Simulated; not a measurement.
# Abstraction of F: GeH2(CH3)F + C4H9O → GeH2(CH3) + C4H9FO

Species: GeH2(CH3)F, singlet; C4H9O `[CH2]COCC`, doublet; GeH2(CH3), doublet; C4H9FO `CCOCCF`, singlet. A radical takes F: the energy is the difference in strength between the Ge–F bond broken and the C–F bond made.

Shapes, held fixed at every level: PBE0-D4/def2-TZVP. Flexible molecules stand in one conformer, not always the lowest. Programs: an electronic-structure code. Electronic energies: no zero-point or thermal term.

Problem. Estimate ΔE of this reaction.

Solution. The highest level, CCSD(T)/def2-TZVPP, gives ΔE = +60.2 kJ/mol; the levels span +51.0 to +73.4. The column of differences is taken from that level and isn't an error. No measured value is set beside it here. Open shells run unrestricted. Relativity is left out for Ge. Outer-core shells of Ge are correlated in most correlated rows, in sets that cover them unevenly.

| level | kind | ΔE (kJ/mol) | less CCSD(T)/def2-TZVPP |
| --- | --- | --- | --- |
| MP2/def2-TZVPP | perturbation theory | +60.6 | +0.4 |
| HF/def2-TZVPP | Hartree–Fock | +73.4 | +13.2 |
| PBE-D4/def2-TZVPP | GGA | +51.0 | -9.2 |
| PBE0-D4/def2-TZVPP | global hybrid | +53.7 | -6.5 |
| wB97M-V/def2-TZVPP | range-separated hybrid | +53.5 | -6.7 |
| wB97X-V/def2-TZVPP | range-separated hybrid | +59.8 | -0.4 |
| B2PLYP/def2-TZVPP | double hybrid | +60.3 | +0.1 |
| CCSD(T)/def2-TZVPP | coupled cluster or CI | +60.2 | 0.0 |

Timing: 27 timed runs behind this (inputs of 7 to 15 atoms) took 1.9 s to 6.7 min of wall time each (median 7.5 s), on 2 to 8 threads of AMD EPYC 7R13 or Arm Neoverse V1 (where recorded), plus one NVIDIA H100 GPU for 6 of the runs. Some hosts and some GPUs were shared with other jobs. The program was a development build.
